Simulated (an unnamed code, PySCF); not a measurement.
This triplet lies 0.44 eV above the relaxed quintet at the level B3LYP-D3(BJ)/def2-TZVP // PBE-D3(BJ)/def2-SVP (PySCF); other levels give the other order.

The numbers are results of the unnamed code with PBE-D3(BJ)/def2-SVP, not measurements. No frequencies were computed at this level.

Unnamed-code input:
```yaml
crystal:
  periodic: [false, false, false]
  atoms:
    - { symbol: Fe, position_ang: [-0.021698, -0.043974, -0.940787] }
    - { symbol: C, position_ang: [1.554171, 1.644687, 0.013813] }
    - { symbol: N, position_ang: [0.603374, 1.740953, -0.913253] }
    - { symbol: N, position_ang: [1.831451, 0.446547, 0.418573] }
    - { symbol: H, position_ang: [2.063112, 2.550822, 0.384122] }
    - { symbol: H, position_ang: [0.389452, 2.685683, -1.212727] }
    - { symbol: H, position_ang: [2.54569, 0.38467, 1.132197] }
    - { symbol: C, position_ang: [-1.547909, -1.633029, 0.239115] }
    - { symbol: N, position_ang: [-0.640794, -1.817274, -0.718114] }
    - { symbol: N, position_ang: [-1.809215, -0.401714, 0.542327] }
    - { symbol: H, position_ang: [-2.038104, -2.499254, 0.714027] }
    - { symbol: H, position_ang: [-0.439028, -2.786192, -0.93805] }
    - { symbol: H, position_ang: [-2.490514, -0.271949, 1.278292] }
basis:
  gaussian: { orbitals: def2-svp }
hamiltonian:
  xc: pbe
  dispersion: d3bj
relax:
  max_steps: 150
magnetization:
  spin_polarized: true
  initial_magnetization: 2
```

Output:

```
Functional definition: PBE
1732 factors; their error is unknown
mean field evaluation 1: about -42473.1745 eV, gradient 6.6e1 eV
mean field evaluation 2: about -42365.0003 eV, gradient 1.6e2 eV
mean field evaluation 4: about -42452.7614 eV, gradient 1.0e2 eV
mean field evaluation 8: about -42492.3269 eV, gradient 8.1e-1 eV
mean field evaluation 16: about -42492.3863 eV, gradient 2.0e-1 eV
mean field evaluation 32: about -42492.4020 eV, gradient 3.4e-5 eV
mean field evaluation 64: about -42491.3169 eV, gradient 6.9e0 eV
mean field evaluation 96: about -42492.3135 eV, gradient 7.7e-1 eV
mean field evaluation 128: about -42492.2361 eV, gradient 1.5e0 eV
mean field evaluation 160: about -42491.8484 eV, gradient 6.0e0 eV
mean field evaluation 192: about -42492.2450 eV, gradient 2.7e0 eV
mean field evaluation 224: about -42491.9192 eV, gradient 1.9e0 eV
mean field -42492.40200723 eV, -1561.5669713812 hartree, gradient 3.1e-8 eV, S^2 2.691873; 20 other end points of the search recorded, 0 dependent functions left out
reference -42492.40206833 eV, -1561.5669736265 hartree; 37, 35 occupied and 108, 110 virtual orbitals, 1732 factors
relax step   1: F+E_penalty+E_count = -42492.71181692 eV  Δ(F+E_penalty+E_count) = +0.000e0 eV  max|allowed force component| = 1.750e0 eV/Å  Δτ_max = 0.0000 Å  (1223 SCF iters, accepted)
these checks for a lower state are left out or cut short: starts, cluster_reference, orbital_swaps, neighbouring_geometries, increment
1732 factors; their error is unknown
mean field evaluation 256: about -42492.8948 eV, gradient 7.2e-1 eV
mean field -42492.82431442 eV, -1561.5824908841 hartree, gradient 2.6e-7 eV, S^2 2.591006; 1 other end points of the search recorded, 0 dependent functions left out
reference -42492.82437720 eV, -1561.5824931911 hartree; 37, 35 occupied and 108, 110 virtual orbitals, 1732 factors
relax step   2: F+E_penalty+E_count = -42493.12879266 eV  Δ(F+E_penalty+E_count) = -4.170e-1 eV  max|allowed force component| = 1.338e0 eV/Å  Δτ_max = 0.1997 Å  (167 SCF iters, accepted)
these checks for a lower state are left out or cut short: starts, cluster_reference, orbital_swaps, neighbouring_geometries, increment
1732 factors; their error is unknown
mean field evaluation 288: about -42493.1158 eV, gradient 2.2e-5 eV
mean field -42493.11578545 eV, -1561.5932022468 hartree, gradient 1.4e-7 eV, S^2 2.414654; 0 other end points of the search recorded, 0 dependent functions left out
reference -42493.11585048 eV, -1561.5932046366 hartree; 37, 35 occupied and 108, 110 virtual orbitals, 1732 factors
relax step   3: F+E_penalty+E_count = -42493.41612873 eV  Δ(F+E_penalty+E_count) = -2.873e-1 eV  max|allowed force component| = 7.222e-1 eV/Å  Δτ_max = 0.1948 Å  (137 SCF iters, accepted)
these checks for a lower state are left out or cut short: starts, cluster_reference, orbital_swaps, neighbouring_geometries, increment
1732 factors; their error is unknown
mean field -42493.34338778 eV, -1561.6015664783 hartree, gradient 3.0e-7 eV, S^2 2.100393; 0 other end points of the search recorded, 0 dependent functions left out
reference -42493.34345477 eV, -1561.6015689400 hartree; 37, 35 occupied and 108, 110 virtual orbitals, 1732 factors
relax step   4: F+E_penalty+E_count = -42493.64576594 eV  Δ(F+E_penalty+E_count) = -2.296e-1 eV  max|allowed force component| = 8.469e-1 eV/Å  Δτ_max = 0.1998 Å  (126 SCF iters, accepted)
these checks for a lower state are left out or cut short: starts, cluster_reference, orbital_swaps, neighbouring_geometries, increment
1732 factors; their error is unknown
mean field evaluation 320: about -42493.6433 eV, gradient 5.3e-1 eV
mean field -42493.55607813 eV, -1561.6093827046 hartree, gradient 8.4e-6 eV, S^2 2.029947; 0 other end points of the search recorded, 0 dependent functions left out
reference -42493.55614566 eV, -1561.6093851862 hartree; 37, 35 occupied and 108, 110 virtual orbitals, 1732 factors
relax step   5: F+E_penalty+E_count = -42493.85904088 eV  Δ(F+E_penalty+E_count) = -2.133e-1 eV  max|allowed force component| = 6.807e-1 eV/Å  Δτ_max = 0.1950 Å  (65 SCF iters, accepted)
these checks for a lower state are left out or cut short: starts, cluster_reference, orbital_swaps, neighbouring_geometries, increment
1732 factors; their error is unknown
mean field -42493.71456995 eV, -1561.6152071714 hartree, gradient 2.3e-5 eV, S^2 2.022761; 0 other end points of the search recorded, 0 dependent functions left out
reference -42493.71463735 eV, -1561.6152096482 hartree; 37, 35 occupied and 108, 110 virtual orbitals, 1732 factors
relax step   6: F+E_penalty+E_count = -42494.01885074 eV  Δ(F+E_penalty+E_count) = -1.598e-1 eV  max|allowed force component| = 3.050e-1 eV/Å  Δτ_max = 0.2000 Å  (57 SCF iters, accepted)
these checks for a lower state are left out or cut short: starts, cluster_reference, orbital_swaps, neighbouring_geometries, increment
1732 factors; their error is unknown
mean field evaluation 352: about -42493.8113 eV, gradient 2.9e-5 eV
mean field -42493.81130488 eV, -1561.6187621146 hartree, gradient 2.9e-5 eV, S^2 2.021169; 0 other end points of the search recorded, 0 dependent functions left out
reference -42493.81137194 eV, -1561.6187645788 hartree; 37, 35 occupied and 108, 110 virtual orbitals, 1732 factors
relax step   7: F+E_penalty+E_count = -42494.11641935 eV  Δ(F+E_penalty+E_count) = -9.757e-2 eV  max|allowed force component| = 1.553e-1 eV/Å  Δτ_max = 0.2000 Å  (53 SCF iters, accepted)
these checks for a lower state are left out or cut short: starts, cluster_reference, orbital_swaps, neighbouring_geometries, increment
1732 factors; their error is unknown
mean field -42493.85584483 eV, -1561.6203989276 hartree, gradient 2.6e-5 eV, S^2 2.020493; 0 other end points of the search recorded, 0 dependent functions left out
reference -42493.85591205 eV, -1561.6204013977 hartree; 37, 35 occupied and 108, 110 virtual orbitals, 1732 factors
relax step   8: F+E_penalty+E_count = -42494.16126426 eV  Δ(F+E_penalty+E_count) = -4.484e-2 eV  max|allowed force component| = 1.690e-1 eV/Å  Δτ_max = 0.2000 Å  (51 SCF iters, accepted)
these checks for a lower state are left out or cut short: starts, cluster_reference, orbital_swaps, neighbouring_geometries, increment
1732 factors; their error is unknown
mean field -42493.82221088 eV, -1561.6191629025 hartree, gradient 1.5e-5 eV, S^2 2.019867; 0 other end points of the search recorded, 0 dependent functions left out
reference -42493.82227782 eV, -1561.6191653627 hartree; 37, 35 occupied and 108, 110 virtual orbitals, 1732 factors
relax step   9: F+E_penalty+E_count = -42494.12852511 eV  Δ(F+E_penalty+E_count) = +3.274e-2 eV  max|allowed force component| = 8.884e-1 eV/Å  Δτ_max = 0.1400 Å  (53 SCF iters, rejected (line search))
these checks for a lower state are left out or cut short: starts, cluster_reference, orbital_swaps, neighbouring_geometries, increment
1732 factors; their error is unknown
mean field -42493.86267194 eV, -1561.6206498190 hartree, gradient 2.3e-5 eV, S^2 2.020898; 0 other end points of the search recorded, 0 dependent functions left out
reference -42493.86273931 eV, -1561.6206522950 hartree; 37, 35 occupied and 108, 110 virtual orbitals, 1732 factors
relax step  10: F+E_penalty+E_count = -42494.16889945 eV  Δ(F+E_penalty+E_count) = -7.635e-3 eV  max|allowed force component| = 5.846e-2 eV/Å  Δτ_max = 0.0576 Å  (48 SCF iters, accepted)
these checks for a lower state are left out or cut short: starts, cluster_reference, orbital_swaps, neighbouring_geometries, increment
1732 factors; their error is unknown
mean field evaluation 384: about -42493.8632 eV, gradient 2.7e-1 eV
mean field -42493.86351380 eV, -1561.6206807570 hartree, gradient 1.6e-5 eV, S^2 2.021135; 0 other end points of the search recorded, 0 dependent functions left out
reference -42493.86358121 eV, -1561.6206832344 hartree; 37, 35 occupied and 108, 110 virtual orbitals, 1732 factors
relax step  11: F+E_penalty+E_count = -42494.17021615 eV  Δ(F+E_penalty+E_count) = -1.317e-3 eV  max|allowed force component| = 4.973e-2 eV/Å  Δτ_max = 0.0308 Å  (47 SCF iters, accepted)
these checks for a lower state are left out or cut short: starts, cluster_reference, orbital_swaps, neighbouring_geometries, increment
1732 factors; their error is unknown
mean field -42493.86407788 eV, -1561.6207014865 hartree, gradient 2.0e-5 eV, S^2 2.021503; 0 other end points of the search recorded, 0 dependent functions left out
reference -42493.86414527 eV, -1561.6207039631 hartree; 37, 35 occupied and 108, 110 virtual orbitals, 1732 factors
relax step  12: F+E_penalty+E_count = -42494.17107466 eV  Δ(F+E_penalty+E_count) = -8.585e-4 eV  max|allowed force component| = 3.727e-2 eV/Å  Δτ_max = 0.0387 Å  (45 SCF iters, accepted)
these checks for a lower state are left out or cut short: starts, cluster_reference, orbital_swaps, neighbouring_geometries, increment
1732 factors; their error is unknown
mean field -42493.86413084 eV, -1561.6207034327 hartree, gradient 2.6e-5 eV, S^2 2.021567; 0 other end points of the search recorded, 0 dependent functions left out
reference -42493.86419823 eV, -1561.6207059091 hartree; 37, 35 occupied and 108, 110 virtual orbitals, 1732 factors
relax step  13: F+E_penalty+E_count = -42494.17114980 eV  Δ(F+E_penalty+E_count) = -7.514e-5 eV  max|allowed force component| = 3.431e-2 eV/Å  Δτ_max = 0.0059 Å  (45 SCF iters, accepted)
these checks for a lower state are left out or cut short: starts, cluster_reference, orbital_swaps, neighbouring_geometries, increment
1732 factors; their error is unknown
mean field -42493.86425977 eV, -1561.6207081710 hartree, gradient 2.7e-5 eV, S^2 2.021534; 0 other end points of the search recorded, 0 dependent functions left out
reference -42493.86432718 eV, -1561.6207106480 hartree; 37, 35 occupied and 108, 110 virtual orbitals, 1732 factors
relax step  14: F+E_penalty+E_count = -42494.17128786 eV  Δ(F+E_penalty+E_count) = -1.381e-4 eV  max|allowed force component| = 1.242e-3 eV/Å  Δτ_max = 0.0047 Å  (43 SCF iters, accepted)
1732 factors; their error is unknown
mean field evaluation 416: about -42493.7555 eV, gradient 7.5e0 eV
mean field evaluation 448: about -42493.8615 eV, gradient 7.9e-1 eV
mean field -42493.86425977 eV, -1561.6207081710 hartree, gradient 3.1e-5 eV, S^2 2.021534; 10 other end points of the search recorded, 0 dependent functions left out
reference -42493.86432718 eV, -1561.6207106480 hartree; 37, 35 occupied and 108, 110 virtual orbitals, 1732 factors
Total energy: -42494.17135526 eV, -1561.6319937219 hartree
Atom 0 at    -0.011810    -0.023584    -0.494730 Å, force    -0.000245     0.000043    -0.000725 eV/Å
Atom 1 at     1.523222     1.561546    -0.019886 Å, force     0.000968     0.000703     0.000575 eV/Å
Atom 2 at     0.311376     1.895998    -0.475874 Å, force    -0.000138     0.000449     0.000685 eV/Å
Atom 3 at     1.898014     0.348982    -0.441251 Å, force     0.000871    -0.000281     0.001025 eV/Å
Atom 4 at     2.129360     2.198624     0.670556 Å, force    -0.000570    -0.000433    -0.000634 eV/Å
Atom 5 at    -0.119931     2.733098    -0.073689 Å, force    -0.000454     0.000114    -0.000944 eV/Å
Atom 6 at     2.736748    -0.051871    -0.011885 Å, force    -0.000293    -0.000260    -0.000400 eV/Å
Atom 7 at    -1.519028    -1.553172     0.195481 Å, force    -0.000845    -0.000616    -0.000342 eV/Å
Atom 8 at    -0.329462    -1.932304    -0.283937 Å, force     0.000375    -0.000306     0.000980 eV/Å
Atom 9 at    -1.916309    -0.385203    -0.320885 Å, force    -0.000566     0.000456     0.001242 eV/Å
Atom 10 at    -2.089993    -2.120251     0.971587 Å, force     0.000290     0.000203    -0.000105 eV/Å
Atom 11 at     0.122179    -2.728240     0.175525 Å, force     0.000289    -0.000161    -0.000956 eV/Å
Atom 12 at    -2.734376     0.056352     0.108523 Å, force     0.000318     0.000090    -0.000400 eV/Å
Dipole moment:     0.019573     0.038969     0.816339 e Å
```

Cost: about 9 core-minutes (a rough figure).
